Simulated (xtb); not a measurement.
Someone meant to run xtb with GFN2-xTB on octasulfur (S8), singlet, geometry from GFN2-xTB (a lower-symmetry ring conformer, not the usual D4d crown).

The xtb input:
```
$ xtb mol.xyz --gfn 2 --chrg 0 --uhf 0 --json

# file mol.xyz
8

S     1.75411790   -1.78962887    0.07332880
S     1.52958456   -0.06385551    1.13564303
S     1.91565693    1.61650911    0.04727578
S     0.12771566    2.07563782   -0.95606029
S    -1.36295301    1.78306853    0.41879447
S    -2.36887737    0.11051203   -0.23977795
Ss    -1.52527058   -1.63948521    0.44497305
S    -0.06997411   -2.09275791   -0.92417688
```

The log (banner, timings and long lists left out):

```
########################################################################
[ERROR] Program stopped due to fatal error
-2- reading geometry input 'mol.xyz' failed
-1- Error: Cannot map symbol to atomic number
 --> mol.xyz:9:1-2
  |
9 | Ss    -1.52527058   -1.63948521    0.44497305
  | ^^ unknown element
  |
########################################################################
```

Task: What went wrong, and how is it mended?

Result: The element symbol of atom 7 was typed as Ss. The program stops before any SCF cycle: `-1- Error: Cannot map symbol to atomic number`. Mend: type S.
```diff
-Ss    -1.52527058   -1.63948521    0.44497305
+S     -1.52527058    -1.63948521     0.44497305
```
The mended run converges to -26.10937 Eh.
